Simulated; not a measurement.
Reactions of C2H8BGaOSi (`BC=CO[SiH2][GaH2]`).

Calculated with an electronic-structure code (gas phase, PBE0-D4/def2-TZVP geometries, no zero-point term in ΔE). CCSD(T)/CBS adds triple-zeta CCSD(T) − MP2 to the extrapolated MP2 energy (def2 sets, frozen cores). This one scheme is used for every species. Double bonds are as drawn, so ΔE can hold a change between cis and trans. def2 core potentials past Kr. For As, Ga, I outer-core shells are correlated without core-valence functions, which leaves a few kJ/mol of doubt a bond. Scalar relativity is left out up to krypton. Each species was taken in one conformer, which may not be the lowest. Close contacts that the SMILES don't draw, and that count in the energies: Ga···Cl 2.76 Å in `ClC[SiH2][GaH2]`.

Question: Order these by ΔE at CCSD(T)/CBS, lowest first. (Estimate.)
A. `B/C=C\O[SiH2][GaH2]` + `[SiH3]CS` → `[SiH3]C[S][GaH2]` + `B/C=C/O[SiH3]`
B. `B/C=C\O[SiH2][GaH2]` + `[AsH3]` → `[GaH2][AsH2]` + `B/C=C/O[SiH3]`
C. `B/C=C\O[SiH2][GaH2]` + CH₃NH₂ → `CN[SiH2][GaH2]` + `B/C=C/O`
D. `B/C=C\O[SiH2][GaH2]` + `CCl` → `ClC[SiH2][GaH2]` + `B/C=C/O`
E. `B/C=C\O[SiH2][GaH2]` + `N=C=N` → `N=C=N[SiH2][GaH2]` + `B/C=C/O`
F. `B/C=C\O[SiH2][GaH2]` + HI → `[GaH2][I]` + `B/C=C/O[SiH3]`
G. `B/C=C\O[SiH2][GaH2]` + `OCC(F)(F)F` → `FC(F)(F)C[O][GaH2]` + `B/C=C/O[SiH3]`
H. `B/C=C\O[SiH2][GaH2]` + H–F → `[F][GaH2]` + `B/C=C/O[SiH3]`

Answer: F (-1.55 eV), A (-1.14 eV), H (-1.04 eV), G (-0.84 eV), B (-0.73 eV), E (-0.18 eV), C (+0.12 eV), D (+0.51 eV).

Largest T1 diagnostic: 0.017, for `N=C=N`.

Wall-clock times of runs on species here (2 to 14 atoms): PBE0-D4/def2-TZVP relaxation (19 runs), 0.76 s to 2.4 min each on 2 to 4 threads, plus one NVIDIA H100 GPU for 4 of the runs; PBE0-D4/def2-TZVP vibrational analysis (16 runs), 1.2 s to 4.6 min each on 2 to 4 threads, plus one NVIDIA H100 GPU for 3 of the runs. They ran on various AMD EPYC, Arm Neoverse and Intel Xeon processors (where recorded). Some hosts and some GPUs were shared, and the program was a development build.
